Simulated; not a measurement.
Xe2+, 52 electrons, occupied as [Kr] 4d10 5s1 5p5 (not the ground configuration). Method: scalar-relativistic Kohn-Sham, AM05, spin-polarised, spherical densities, point nucleus; open shells are filled with parallel spins first (spin-orbit coupling, left out, can overturn this in heavy ions); computed with a radial shooting solver on a logarithmic mesh with Libxc functionals.

Local quantities along the radius. ELF = 1/(1 + alpha^2) is the electron localisation function; alpha = (tau - tau_W)/tau_unif compares the Pauli kinetic energy density with that of the uniform gas (summed over spins). tau is taken from the large components.

```
   r/bohr * ELF (the largest magnitude, 0.999, reaches the edge; | marks zero)
 0.001712 |                                                      *
  0.00232 |                                                      *
 0.003119 |                                                      *
 0.004228 |                                                      *
  0.00573 |                                                      *
 0.007765 |                                                      *
  0.01052 |                                                      *
  0.01426 |                                                     *
  0.01933 |                                                 *
   0.0262 |                                  *
  0.03522 |                  *
  0.04774 |                    *
  0.06469 |                                   *
  0.08768 |                                        *
   0.1188 |                           *
    0.161 |                 *
   0.2183 |                                  *
   0.2958 |                                        *
   0.3977 |                 *
    0.539 |                   *
   0.7305 |                                         *
     0.99 |                               *
    1.342 |             *
    1.818 |                              *
    2.464 |                                       *
     3.34 |                      *
     4.49 | *
    6.086 *
```

On this mesh the ELF has minima near r = 0.041, 0.16, 0.46, 1.3 bohr, which separate the shells, and maxima near 0.088 (0.75), 0.30 (0.75), 0.73 (0.77), 2.5 (0.74).

Time and hardware: the calculation behind this took 0.3 s of wall time on one thread of Intel Xeon Platinum 8375C. The host was shared with other jobs, which can slow a run.
